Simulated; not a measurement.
Reaction (cleavage of the B–B bond): `BrBB1C=C1` + CH₃OH → `COBBr` + `B1C=C1`

Computed with an electronic-structure code on PBE0-D4/def2-TZVP structures; ΔE is electronic, products minus reactants. CCSD(T)/CBS is the MP2 limit (def2-TZVPP, def2-QZVPP) plus CCSD(T) − MP2 in def2-TZVPP, frozen cores. This one scheme is used for every species. DFT in def2-TZVPP. For Br outer-core shells are correlated without core-valence functions, which leaves a few kJ/mol of doubt a bond. Scalar relativity is left out up to krypton. Each species was taken in one conformer, which may not be the lowest.

`BrBB1C=C1`:

```xyz
8

Br   -1.999   -0.859    2.097
B    -1.580    0.069    0.477
B    -0.037    0.052   -0.069
C     1.341    0.587   -0.157
C     1.083   -0.515   -0.854
H    -2.502    0.615   -0.046
H     2.140    1.279    0.068
H     1.553   -1.228   -1.516
```

CH₃OH:

Cartesian coordinates in Å:
```
C -0.300 -0.040 0.188
O 1.032 -0.290 -0.195
H -0.529 -0.718 1.010
H -1.012 -0.235 -0.623
H -0.447 0.988 0.543
H 1.256 0.295 -0.921
```

`COBBr`:

Z-matrix (Å, degrees):
```
C
O 1 1.418
H 1 1.091 2 108.6
H 1 1.093 2 111.4 3 120.8
H 1 1.091 2 108.5 3 -118.4
B 2 1.331 1 121.9 3 -120.3
Br 6 1.919 2 118.2 1 180.0
H 6 1.195 2 123.2 1 -0.0
```

`B1C=C1`:

Cartesian coordinates in Å:
```
B -0.718 -0.361 0.424
C 0.674 0.101 0.380
C -0.050 0.213 -0.749
H -1.651 -0.832 0.976
H 1.673 0.316 0.733
H 0.072 0.563 -1.764
```

| level | ΔE (kJ/mol) |
| --- | --- |
| r2SCANh-D4 | -136.1 |
| BHLYP | -145.2 |
| HF/def2-SVP | -159.2 |
| CCSD/CBS(def2) | -137.4 |

What does CCSD(T)/CBS give? (Estimate.)

The calculation gave: -136.6 kJ/mol. The listed levels differ from it by 0.5, -8.6, -22.6, -0.8 kJ/mol.

Largest T1 diagnostic among the species: 0.012.

Leaving LDA and LC-ωPBE aside and taking each functional with its dispersion term where it has one, the values, not all of them listed here, spread over 21.2 kJ/mol, from CAM-B3LYP-D4 to revPBE-D4. LDA lies −10.5 kJ/mol from PBE without D4. From BLYP to BHLYP (50 % exact exchange), in def2-TZVPP and without D4, ΔE moves by −8.7 kJ/mol. In def2-TZVPP, CCSD(T) changes the Hartree–Fock value by +11.8 kJ/mol (the triples alone add +0.8 kJ/mol) and MP2 changes it by +8.4 kJ/mol.

CCSD(T)/CBS has its own doubt, a few kJ/mol and more with outer-core shells, so smaller differences from it don't rank the levels.

Wall-clock times of runs on species here (6 to 8 atoms): revPBE-D4/def2-TZVPP single point (4 runs), 0.7 to 1.4 s each on 2 to 4 threads; PBE-D4/def2-TZVPP single point (4 runs), 0.9 to 1.6 s each on 2 to 4 threads; CCSD(T)/def2-SVP single point (4 runs), 0.35 to 3.7 s each on 2 to 4 threads; r2SCANh-D4/def2-TZVPP single point (4 runs), 1.6 to 3.1 s each on 2 to 4 threads; CCSD(T)/def2-TZVPP single point (4 runs), 2.7 to 49 s each on 2 to 4 threads; CCSD(T)/def2-QZVPP single point (2 runs), 87 s to 4.5 min each on 2 threads. They ran on Arm Neoverse V2 or Intel Xeon at 2.8 GHz (where recorded). Some hosts were shared, so the times are rough. The program was a development build.
